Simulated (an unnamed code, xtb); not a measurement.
One start relaxed at several levels (xtb for GFN2-xTB, else the unnamed code in def2-TZVP with def2 ECPs; the unnamed code runs restricted): [TaBr4]+ (intended: SMILES [Br][Ta+]([Br])([Br])[Br]), positions of Ta1 and Br3 exchanged.

```xyz
5

Ta     0.3818     2.0422     1.1656
Br     0.0308     0.4140    -2.3429
Br    -0.0018    -0.0045     0.0007
Br    -2.1219    -0.8909     0.6232
Br     1.7111    -1.5608     0.5533
```
Charge +1, spin multiplicity 1.

Bonds are judged by distance (1.2 times the sum of covalent radii, 1.32 for bridging hydrogen, 1.5 where pieces are held stiffly; atoms across a flat four-ring of two O, N, S or halogen bridges, and doubly bridged s-block atoms, are not joined).

```tsv
level	first stationary point	lowering from it (kcal/mol)	final structure	point group	Br–Ta bonds (Å)	lowest mode (cm⁻¹)	rough cost (core-s, shared machine)
GFN2-xTB	minimum	0.0	lost Ta–Br; formed Br–Br (bonds: 1 Br–Br, 3 Br–Ta)	Cs	2.514 to 3.126	25	-
PBE	minimum	0.0	same bonds	Td	2.377	75	500
PBE0	not tested (no Hessian)	0.0	same bonds	Td	2.359	-	1000
```

Spin–orbit coupling is left out, which matters for heavy atoms.
GFN2-xTB: Another start of this set ends 72.3 kcal/mol lower at this level (the intended structure, SMILES [Br][Ta+]([Br])([Br])[Br]; Td).
GFN2-xTB: The multiplicity was held at 1; other spin states were not compared, and one may lie lower.
PBE, PBE0: The geometry moves far from the start (RMSD 1.9 Å), as Ta returns to the centre of the four Br atoms.
